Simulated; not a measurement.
# Nudged elastic band run: Si20GeH8

input.yaml

```yaml
crystal:
  lattice:
    - [7.67918, 0.0, 0.0]
    - [0.0, 7.67918, 0.0]
    - [0.0, 0.0, 19.2555]
  atoms:
    - { symbol: H, position: [0.409392, 0.0, 0.0519332] }
    - { symbol: H, position: [0.090608, 0.0, 0.0519332] }
    - { symbol: H, position: [0.909392, 0.0, 0.0519332] }
    - { symbol: H, position: [0.590608, 0.0, 0.0519332] }
    - { symbol: H, position: [0.409392, 0.5, 0.0519332] }
    - { symbol: H, position: [0.090608, 0.5, 0.0519332] }
    - { symbol: H, position: [0.909392, 0.5, 0.0519332] }
    - { symbol: H, position: [0.590608, 0.5, 0.0519332] }
    - { symbol: Si, position: [0.25, 0.0, 0.0968814] }
    - { symbol: Si, position: [0.75, 0.0, 0.0968814] }
    - { symbol: Si, position: [0.25, 0.5, 0.0968814] }
    - { symbol: Si, position: [0.75, 0.5, 0.0968814] }
    - { symbol: Si, position: [0.25099088, 0.24967644, 0.16388547] }
    - { symbol: Si, position: [0.76376006, 0.25064831, 0.16463401] }
    - { symbol: Si, position: [0.24120822, 0.7479154, 0.17003331] }
    - { symbol: Si, position: [0.75007609, 0.75161387, 0.16973131] }
    - { symbol: Si, position: [0.00971313, 0.24610357, 0.24062471] }
    - { symbol: Si, position: [0.50694751, 0.24662816, 0.22616598] }
    - { symbol: Si, position: [-0.00671165, 0.75064906, 0.24831332] }
    - { symbol: Si, position: [0.49516732, 0.7502762, 0.2381488] }
    - { symbol: Si, position: [0.01257697, 0.00968469, 0.31947055] }
    - { symbol: Si, position: [0.49922521, 0.0110164, 0.30146963] }
    - { symbol: Si, position: [-0.03955282, 0.49243922, 0.31997235] }
    - { symbol: Si, position: [0.49430499, 0.4865209, 0.29966192] }
    - { symbol: Si, position: [0.27715331, 0.09447012, 0.37995763] }
    - { symbol: Si, position: [0.74165924, 0.08226697, 0.36783505] }
    - { symbol: Si, position: [0.23002615, 0.37679083, 0.34047534] }
    - { symbol: Si, position: [0.70768262, 0.39613199, 0.37950696] }
    - { symbol: Ge, position: [0.5698754, 0.18350656, 0.46872298] }
basis:
  ecutwfc: 420.0
kpoints:
  mp_grid: { grid: [2, 2, 1] }
hamiltonian:
  xc: pbe
  pseudopotentials: { kind: paw, paw: { folder: soft_1 } }
scf:
  occupations: { method: gaussian, width: 0.05 }
  lower_state_search: "off"
neb:
  images: 5
  f_tol: 0.05
  initial_path: linear
  max_iterations: 59
  optimiser: fire
  constraints: [{ sites: [0, 1, 2, 3, 4, 5, 6, 7, 8, 9, 10, 11] }]
  final_atoms:
    - { symbol: H, position: [0.409392, 0.0, 0.0519332] }
    - { symbol: H, position: [0.090608, 0.0, 0.0519332] }
    - { symbol: H, position: [0.909392, 0.0, 0.0519332] }
    - { symbol: H, position: [0.590608, 0.0, 0.0519332] }
    - { symbol: H, position: [0.409392, 0.5, 0.0519332] }
    - { symbol: H, position: [0.090608, 0.5, 0.0519332] }
    - { symbol: H, position: [0.909392, 0.5, 0.0519332] }
    - { symbol: H, position: [0.590608, 0.5, 0.0519332] }
    - { symbol: Si, position: [0.25, 0.0, 0.0968814] }
    - { symbol: Si, position: [0.75, 0.0, 0.0968814] }
    - { symbol: Si, position: [0.25, 0.5, 0.0968814] }
    - { symbol: Si, position: [0.75, 0.5, 0.0968814] }
    - { symbol: Si, position: [0.26376004, 0.25064831, 0.16463401] }
    - { symbol: Si, position: [0.75099086, 0.24967644, 0.16388547] }
    - { symbol: Si, position: [0.25007607, 0.75161387, 0.16973131] }
    - { symbol: Si, position: [0.7412082, 0.7479154, 0.17003331] }
    - { symbol: Si, position: [0.00694749, 0.24662816, 0.22616598] }
    - { symbol: Si, position: [0.50971311, 0.24610357, 0.24062471] }
    - { symbol: Si, position: [-0.0048327, 0.7502762, 0.2381488] }
    - { symbol: Si, position: [0.49328833, 0.75064906, 0.24831332] }
    - { symbol: Si, position: [-0.00077481, 0.0110164, 0.30146963] }
    - { symbol: Si, position: [0.51257695, 0.00968469, 0.31947055] }
    - { symbol: Si, position: [-0.00569503, 0.4865209, 0.29966192] }
    - { symbol: Si, position: [0.46044716, 0.49243922, 0.31997235] }
    - { symbol: Si, position: [0.24165922, 0.08226697, 0.36783505] }
    - { symbol: Si, position: [0.77715329, 0.09447012, 0.37995763] }
    - { symbol: Si, position: [0.2076826, 0.39613199, 0.37950696] }
    - { symbol: Si, position: [0.73002613, 0.37679083, 0.34047534] }
    - { symbol: Ge, position: [1.06987538, 0.18350656, 0.46872298] }
  order_check: true
```

Launched with:

```bash
$ dft run input.yaml --threads 2 --pin off --max-ram 5120MiB --backend cpu --events-out ev --progress --plain --runs-dir out
```

Output, in part (warnings, iteration lines):

```
NEB end point (image 6): max|allowed force component| = 1.278e-2 eV/Å (the criterion of neb.relax_end_points is 1.000e-2)
NEB iter   1: max|band force component| = 6.208e0 eV/Å  barrier→ = 1.8808 eV  barrier← = 1.8808 eV  Δτ_max = 0.0987 Å  (83 SCF iters)
NEB iter   2: max|band force component| = 2.095e0 eV/Å  barrier→ = 1.0477 eV  barrier← = 1.0477 eV  Δτ_max = 0.1325 Å  (44 SCF iters)
NEB iter   3: max|band force component| = 1.119e0 eV/Å  barrier→ = 0.8590 eV  barrier← = 0.8590 eV  Δτ_max = 0.0046 Å  (44 SCF iters)
NEB iter   4: max|band force component| = 1.084e0 eV/Å  barrier→ = 0.8507 eV  barrier← = 0.8507 eV  Δτ_max = 0.0088 Å  (27 SCF iters)
NEB iter   5: max|band force component| = 1.015e0 eV/Å  barrier→ = 0.8345 eV  barrier← = 0.8345 eV  Δτ_max = 0.0128 Å  (31 SCF iters)
NEB iter   6: max|band force component| = 9.196e-1 eV/Å  barrier→ = 0.8115 eV  barrier← = 0.8115 eV  Δτ_max = 0.0164 Å  (33 SCF iters)
NEB iter   7: max|band force component| = 8.032e-1 eV/Å  barrier→ = 0.7825 eV  barrier← = 0.7825 eV  Δτ_max = 0.0195 Å  (34 SCF iters)
NEB iter   8: max|band force component| = 6.736e-1 eV/Å  barrier→ = 0.7484 eV  barrier← = 0.7484 eV  Δτ_max = 0.0219 Å  (34 SCF iters)
[... lines left out ...]
```

The run converged. The profile has 2 maxima (images 2, 4) with wells between them (image 3): this band takes more than one step, which may be the mechanism or a detour left from its start path. By the program's own check the climbing image is of a kind that is not told: the force calls were inconclusive, a negative curvature could not be distinguished from the path's own, the only one lies far off the path, or fixed occupations may fill a level only in part (lowest curvatures found: -0.85 and 0.34 eV/Å²). Limits of this set-up: coarse k mesh, thin slab, slab without dipole correction.

Final band (atoms are numbered from 1 in the order of the input):

| image | path coordinate (Å) | energy (eV) | Si28–Ge29 (Å) | Si27–Ge29 (Å) |
| --- | --- | --- | --- | --- |
| 0 | 0.00 | 0.000 | 2.60 | 3.89 |
| 1 | 1.04 | 0.084 | 2.44 | 4.13 |
| 2 | 2.07 | 0.156 | 2.45 | 4.44 |
| 3 | 3.11 | 0.024 | 2.52 | 3.95 |
| 4 | 4.14 | 0.288 | 3.06 | 3.05 |
| 5 | 4.64 | 0.155 | 3.46 | 2.72 |
| 6 | 5.14 | 0.000 | 3.89 | 2.60 |

Run time: 52 min on 2 threads of Arm Neoverse V1, on a shared host, peak memory 2.8 GiB.
